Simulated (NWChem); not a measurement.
System: AlH4O3F; SMILES of its parts O.[OH][Al]([OH])[F]

Input file for NWChem:

```
start job
memory heap 200 mb stack 900 mb global 1100 mb
geometry units angstroms noautosym nocenter noautoz
  Al     0.002160     0.236518     0.127777
  F      1.408163    -0.079200     0.984576
  O     -0.269412     1.840085    -0.423779
  H      0.453440     2.477830    -0.389506
  O     -1.393157    -0.744257     0.447386
  H     -2.208308    -0.341188     0.766342
  O      0.448768    -1.037939    -1.337513
  H     -0.334233    -1.618066    -1.225701
  H      1.228436    -1.542151    -1.041365
end
basis spherical
  * library aug-cc-pvdz
end
dft
  xc xpbe96 cpbe96
  iterations 150
end
property
  response 1 0.0
end
task dft property
```

The geometry was optimised at B3LYP/6-31G* (spherical d).

Static field.

Problem. What results follow from this input? (PBE/aug-cc-pVDZ.) Quantities: basis functions; isotropic polarisability (bohr³); anisotropy (bohr³).

Solution. The number of basis functions comes out as 155 and the isotropic polarisability (bohr³) is 42.3. The anisotropy (bohr³) is 4.4.
